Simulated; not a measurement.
Q: All-electron atom: Th83+ in [He] 2s2 2p3. Method: scalar-relativistic Kohn-Sham, LDA (Slater exchange, Perdew-Wang correlation), spin-polarised, spherical densities, finite nucleus; open shells are filled with parallel spins first (spin-orbit coupling, left out, can overturn this in heavy ions); Fermi nuclear charge, rms radius 5.7848 fm; computed with a radial shooting solver on a logarithmic mesh with Libxc functionals. Some entries of the table are withheld. Estimate them.

orbital  occ.  eigenvalue (hartree)  <r^2> (bohr^2)  r(max) (bohr)
1s up       1             -4404.076       0.0002777       0.008454
1s down     1             -4401.261       0.0002774       0.008450
2s up       1             -1079.491             (1)            (2)
2s down     1             -1075.050             (3)            (4)
2p up       3             -962.1325        0.003425        0.04145
2p down     0             -957.1020        0.003441        0.04152
3s up       0             -452.0700         0.02161         0.1312
3s down     0             -450.7633         0.02172         0.1315
3p up       0             -417.7250         0.02171         0.1303
3p down     0             -416.3253         0.02183         0.1307

A: 
(1) 2s up <r^2> (bohr^2): 0.003961
(2) 2s up r(max) (bohr): 0.04922
(3) 2s down <r^2> (bohr^2): 0.003974
(4) 2s down r(max) (bohr): 0.04926

Cost: the calculation behind this needed 0.1 s on one thread (processor not recorded).
